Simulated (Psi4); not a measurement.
The Psi4 input:
```
memory 2 GB

molecule {
0 1
  C    -1.18374738   -0.06187676   -0.03170521
  Si    0.56077136    0.02931260    0.01501957
  H    -1.80839471    0.81354535   -0.08654760
  H    -1.87544450   -1.27852885   -0.00068587
  H     1.44914582   -1.12480816    0.08920117
  H     1.32675622    1.26990993   -0.01485208
}

set basis sto-3g

energy('m06-2x')
print_variables()
```

What does this run give for the nuclear repulsion energy, total energy, dipole moment, number of basis functions?


| Quantity | Result |
|---|---|
| nuclear repulsion energy | 49.7610 Eh |
| total energy | -326.0264 Eh |
| dipole moment | 0.82 D |
| number of basis functions | 18 |
